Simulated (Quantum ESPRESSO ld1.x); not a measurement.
The numbers below are computed, except where a source is named.
Question: These are the eigenvalues of the occupied orbitals of an atom or ion with whole-number occupations (hartree). Level of theory: scalar-relativistic Kohn-Sham, PBE, spin-unpolarised, spherical densities, point nucleus (ld1.x of Quantum ESPRESSO 7.5).

orbital  eigenvalue
1s       -4394.4968
2s       -1006.1024
2p        -877.9936
3s        -397.7529
3p        -360.9242

Which element is it, and in what charge state? The configuration may be excited.

Answer: Z = 91, protactinium, charge +74: Pa74+ in [Ne] 3s2 3p5. The list shows which subshells hold electrons but not how many an open one holds; the 1s level, -4394.5 hartree, gives Z - s = 93.7 by -(Z - s)^2/2, which with screening and relativity narrows Z to a few neighbours, and the depths of the outer levels then fix element, charge and occupations together.

The calculation behind this took 0.6 s (wall time) on one thread (processor not recorded).
